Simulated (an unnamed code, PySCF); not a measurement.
Reaction R1 → P1 + P2, each structure at its B3LYP-D3(BJ)/def2-SVP stationary point, reached from a drawn start (curvature not checked).
R1: C5H10O4 (SMILES COC(=O)OCC(C)O), charge 0, multiplicity 1.
P1, C4H6O3 (SMILES CC1COC(=O)O1) (charge 0, multiplicity 1):
```xyz
13

C      1.5266     0.2051     0.3776
C      0.3592    -0.0005    -0.5716
C     -0.6494    -1.0713    -0.1151
O     -1.6735    -0.3065     0.5117
C     -1.5894     0.9914     0.1189
O     -2.3849     1.8353     0.3788
O     -0.4617     1.1767    -0.6119
H      1.1655     0.3539     1.4076
H      2.1105     1.0887     0.0820
H      2.1894    -0.6745     0.3638
H      0.7157    -0.1865    -1.5954
H     -1.0788    -1.6339    -0.9604
H     -0.2292    -1.7781     0.6141
```
P2, CH4O (SMILES CO) (charge 0, multiplicity 1):
```xyz
6

C     -0.347     0.004     0.014
O      0.921    -0.444    -0.401
H     -0.510    -0.094     1.106
H     -1.102    -0.622    -0.488
H     -0.552     1.057    -0.266
H      1.589     0.099     0.035
```

P less R. No zero-point or thermal terms. One arrangement of each flexible species, with no search for the lowest.

Cores are frozen in the correlated methods.

The values were computed with the unnamed code (Gaussian orbitals); PySCF for the D3/D4 terms. No computed number here is a measurement.

PBE/def2-TZVPP gives 23.4 kJ/mol for the reaction energy.

Question: How do the other levels lie against it? Give each less PBE: PBE-D3(BJ)/def2-TZVPP, r2SCAN/def2-TZVPP, B3LYP/def2-TZVPP, wB97M-V/def2-TZVPP, MP2/cc-pVQZ, CCSD(T)/cc-pVDZ.

Answer: PBE-D3(BJ)/def2-TZVPP 6.8; r2SCAN/def2-TZVPP 10.9; B3LYP/def2-TZVPP 1.6; wB97M-V/def2-TZVPP 14.5; MP2/cc-pVQZ 13.9; CCSD(T)/cc-pVDZ 17.6 kJ/mol. 6 of 6 lie above PBE; the widest gap is to CCSD(T)/cc-pVDZ.

The unnamed code is a program for electronic structure.
